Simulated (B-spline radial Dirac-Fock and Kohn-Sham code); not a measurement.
# Mt: input and output of one calculation

ΔSCF core binding energies without Breit or QED terms, calculated with an atomic code on a B-spline grid. Keys: rel is the Hamiltonian (dirac, or spin-free x2c and nr, where L3 and M5 stand for the whole 2p and 3d shells), method is hf or an exchange,correlation pair (spin-unpolarised, also for the hole states), nuc the nuclear model, radius_factor scales its radius, rmax is the box in bohr, h the logarithmic mesh step, order the B-spline order, points the quadrature points per cell, c_factor scales the speed of light, and damp, ndamp, maxit and tol steer the iteration. The run stops when the commutator error falls below 10·tol·max(1, Z/10), or the numerical noise floor, and the energy has settled to about 1e-8 Ha; the virial ratio is −V/T.

Input (task.json):

```json
{"items": [{"Z": 109, "q": 0, "cfg": [[1, 0, 2], [2, 0, 2], [2, 1, 6], [3, 0, 2], [3, 1, 6], [3, 2, 10], [4, 0, 2], [4, 1, 6], [4, 2, 10], [4, 3, 14], [5, 0, 2], [5, 1, 6], [5, 2, 10], [5, 3, 14], [6, 0, 2], [6, 1, 6], [6, 2, 7], [7, 0, 2]], "A": 277, "rrms": 6.0196, "do": "settings", "holes": ["K", "L3", "M5"],
  "settings": [{"rel": "dirac", "method": "hf", "nuc": "fermi", "radius_factor": 1.0, "rmax": 45.0, "h": 0.9, "order": 8, "points": 10, "c_factor": 1.0, "maxit": 98, "damp": 0.5, "ndamp": 3, "tol": 1e-08}]}]}
```

Command: `python xray2_run.py task.json out`

Ground-state iterations:

```
iter   energy (Ha)        error
   1   -42739.46617680  1.78e+01
   2   -42792.54040982  2.42e+00
   3   -42801.39321086  6.02e-01
   4   -42802.06043991  1.58e-01
   5   -42802.15603705  8.22e-02
   6   -42802.16578408  7.62e-03
   7   -42802.16632749  2.61e-03
   8   -42802.16641023  1.91e-04
   9   -42802.16641134  4.21e-05
  10   -42802.16641138  7.16e-06
  11   -42802.16641139  4.82e-07
```

The ground state converged in 11 iterations, with total energy -42802.16641 Ha, virial ratio 1.73833 and highest orbital energy -6.44 eV. ΔSCF binding energies: K (1s) 180062.4 eV, L3 (2p3/2) 26652.7 eV, M5 (3d5/2) 6594.3 eV.

Question: One setting is unsound. Which, and why?

Answer: h is too large to resolve the orbitals. With the default settings (Dirac Hartree-Fock): The ground state converged in 10 iterations, with total energy -43925.67539 Ha, virial ratio 1.72252 and highest orbital energy -9.55 eV. ΔSCF binding energies: K (1s) 178677.9 eV, L3 (2p3/2) 25644.6 eV, M5 (3d5/2) 5744.8 eV.
